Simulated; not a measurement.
Start from `BC(=C)[SiH2][SiH3]` and change one atom or group to get `BC(=C)Br`.

PBE0-D4/def2-TZVP geometries, multiplicity 1. Each molecule was computed in one conformer, which needn't be the lowest.

Scalar relativity is left out up to krypton. Spin–orbit coupling is left out; it splits and shifts lone-pair levels of the heavy atoms by tenths of an eV.

```json
{"property": "LUMO energy (PBE0/def2-TZVPP) / eV", "`BC(=C)[SiH2][SiH3]`": "-2.33"}
{"property": "size of the dipole moment (ωB97M-V/def2-TZVPP) / D", "`BC(=C)[SiH2][SiH3]`": "1.34"}
{"property": "size of the dipole moment (B3LYP/def2-TZVPP) / D", "`BC(=C)[SiH2][SiH3]`": "1.31"}
{"property": "HOMO energy (ωB97M-V/def2-TZVPP) / eV", "`BC(=C)[SiH2][SiH3]`": "-9.84"}
{"property": "HOMO–LUMO gap (PBE0/def2-TZVPP) / eV", "`BC(=C)[SiH2][SiH3]`": "5.50"}
{"property": "HOMO–LUMO gap (B3LYP/def2-TZVPP) / eV", "`BC(=C)[SiH2][SiH3]`": "5.11"}
```

(1) Give the same properties after the change, and the shifts. (Best estimate.)

Results:

(1) The calculation gave: 
| property | `BC(=C)Br` | shift |
| --- | --- | --- |
| LUMO energy (PBE0/def2-TZVPP) / eV | -2.53 | -0.20 |
| size of the dipole moment (ωB97M-V/def2-TZVPP) / D | 1.84 | 0.50 |
| size of the dipole moment (B3LYP/def2-TZVPP) / D | 1.79 | 0.48 |
| HOMO energy (ωB97M-V/def2-TZVPP) / eV | -9.80 | 0.04 |
| HOMO–LUMO gap (PBE0/def2-TZVPP) / eV | 5.12 | -0.38 |
| HOMO–LUMO gap (B3LYP/def2-TZVPP) / eV | 4.69 | -0.42 |

With PBE0 the HOMO rises by 0.17 eV and the LUMO falls by 0.20 eV, so the gap narrows by about 0.37 eV. PBE moves the HOMO by 0.24 eV and ωB97M-V by 0.04 eV. Dipoles are sizes alone; their direction can turn.

B3LYP here is the variant with VWN-RPA as its local correlation; programs differ in this.

Wall-clock times of runs on species here (8 to 14 atoms): PBE0-D4/def2-TZVPP single point (2 runs), 4 to 5.5 s each on 2 to 4 threads; B97M-V/def2-TZVPP single point, 14 s on 2 threads; wB97M-V/def2-TZVPP single point (2 runs), 16 to 21 s each on 2 to 4 threads; PBE0-D4/def2-TZVP relaxation (2 runs), 33 to 49 s each on 2 to 4 threads; PBE0-D4/def2-TZVP vibrational analysis, 2.5 min on 2 threads. The processor was Arm Neoverse V1. The hosts were shared with other jobs. The program was a development build.
